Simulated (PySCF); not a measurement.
**Bond curve of FrN**

Set-up: basis Fr cc-pVTZ-X2C, N cc-pVTZ-DK; spin-free X2C with a Gaussian nucleus; PySCF 2.14. Energies in eV from Fr + N in their ground configurations at the same level. State: ³Π (triplet), unpaired electrons σ ↑, π ↑.

All columns are PBE0. A positive dipole means Fr(−)N(+).

```csv
R (Å),E (eV),μ (D),Mulliken charge on Fr (basis-dependent),HOMO (eV),LUMO (eV),Mayer bond order,⟨S²⟩
2.193,-0.522,-5.82,0.41,-4.22,-0.88,1.18,2.01
2.295,-0.802,-6.44,0.44,-3.94,-0.92,1.08,2.01
2.397,-0.960,-7.05,0.47,-3.69,-0.98,1.01,2.01
2.474,-1.017,-7.50,0.49,-3.52,-1.04,0.96,2.01
2.550,-1.033,-7.95,0.50,-3.36,-1.09,0.93,2.01
2.627,-1.018,-8.38,0.51,-3.20,-1.15,0.90,2.01
2.728,-0.961,-8.94,0.52,-3.02,-1.22,0.88,2.02
2.856,-0.849,-9.62,0.53,-2.80,-1.31,0.85,2.02
3.009,-0.680,-10.40,0.54,-2.56,-1.42,0.83,2.03
3.213,-0.428,-11.37,0.54,-2.29,-1.56,0.81,2.04
```

A fit through these points gives, at Re = 2.548 Å, μ = -7.94 D and dμ/dR = -5.73 D/Å; the reduced mass is 13.18 u.

Question: How strong is the fundamental in the double-harmonic approximation, I = 42.26·(dμ/dR)²/μred km/mol?

Answer: I = 42.26·(-5.73)²/13.18 = 105 km/mol at PBE0.

Spin–orbit coupling is left out, which matters for elements this heavy, above all for dissociation energies. The state is the lowest determinant that a PBE0 search found; another state may lie lower at other levels.
